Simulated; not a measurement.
Reaction (formal exchange of groups at a Ga–C bond): `[CH3][GaH][CH2]S` + `CCSCC` → `S[CH2][GaH2]` + `CCSC(C)C`

Program: an electronic-structure code. Geometries: PBE0-D4/def2-TZVP. ΔE: electronic, gas phase. CCSD(T)/CBS adds triple-zeta CCSD(T) − MP2 to the extrapolated MP2 energy (def2 sets, frozen cores). Functionals use def2-TZVPP. For Ga outer-core shells are correlated without core-valence functions, which leaves a few kJ/mol of doubt a bond. Scalar relativity is left out up to krypton. Each species was taken in one conformer, which may not be the lowest. Close contacts that the SMILES don't draw, and that count in the energies: S···Ga 2.67 Å in `[CH3][GaH][CH2]S`; Ga···S 2.62 Å in `S[CH2][GaH2]`.

```tsv
level	ΔE (kcal/mol)
BHLYP-D4	7.3
CAM-B3LYP	7.4
HF/def2-SVP	5.5
MP2/def2-TZVPP	7.7
```

**Question.** What does CCSD(T)/CBS give? (An estimate is asked.)

**Answer.** The calculation gave: +7.6 kcal/mol. The listed levels differ from it by -0.3, -0.2, -2.1, 0.1 kcal/mol.

Largest T1 diagnostic among the species: 0.013.

At CCSD(T), def2-SVP lies −3.4 kcal/mol from the extrapolated value and def2-TZVPP −0.2 kcal/mol. From BLYP to BHLYP (50 % exact exchange), in def2-TZVPP and without D4, ΔE moves by −1.2 kcal/mol. Leaving LDA and LC-ωPBE aside and taking each functional with its dispersion term where it has one, the values, not all of them listed here, spread over 2.7 kcal/mol, from B97M-V to B2PLYP. LDA lies −2.3 kcal/mol from PBE without D4.

CCSD(T)/CBS has its own doubt, a few kJ/mol and more with outer-core shells, so smaller differences from it don't rank the levels.

Wall-clock times of runs on species here (8 to 18 atoms): LC-wPBE/def2-TZVPP single point (3 runs), 2.7 to 7 s each on 2 to 4 threads, plus one NVIDIA H100 GPU for one of the runs; PBE0-D4/def2-TZVP vibrational analysis (3 runs), 93 s to 3.5 min each on 2 to 4 threads. They ran on AMD EPYC 7R13 or Arm Neoverse V2 (where recorded). Some hosts and some GPUs were shared with other jobs. The program was a development build.
